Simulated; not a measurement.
The same redistribution along the group O, S, Se.

Calculated with an electronic-structure code (gas phase, PBE0-D4/def2-TZVP geometries, no zero-point term in ΔE). CBS: MP2 limit from def2 TZ/QZ plus the TZ coupled-cluster correction, frozen cores. This one scheme is used for every species. DFT in def2-TZVPP. For Se outer-core shells are correlated without core-valence functions, which leaves a few kJ/mol of doubt a bond. Scalar relativity is left out up to krypton. One conformer a species, not always the lowest.

| reaction | B97M-V (kJ/mol) | MP2/CBS(def2) (kJ/mol) | CCSD/CBS(def2) (kJ/mol) | CCSD(T)/CBS(def2) (kJ/mol) |
| --- | --- | --- | --- | --- |
| `C[CH2][AlH][OH]` + `CCB(Cl)Cl` → `C[CH2][AlH][CH2]C` + `OB(Cl)Cl` | 37 | 46 | 42 | 42 |
| `C[CH2][AlH][SH]` + `CCB(Cl)Cl` → `C[CH2][AlH][CH2]C` + `SB(Cl)Cl` | 84 | 84 | 87 | 85 |
| `C[CH2][AlH][SeH]` + `CCB(Cl)Cl` → `C[CH2][AlH][CH2]C` + `ClB(Cl)[SeH]` | 97 | 97 | 101 | 99 |

Largest T1 diagnostic: 0.012, for `SB(Cl)Cl`.

Wall times of runs on species here: PBE0-D4/def2-TZVP vibrational analysis (8 runs), 34 s to 6.4 min each. They ran on 2 to 4 threads of AMD EPYC 7R13 or Arm Neoverse V1 (where recorded). Some shared hosts; development build.
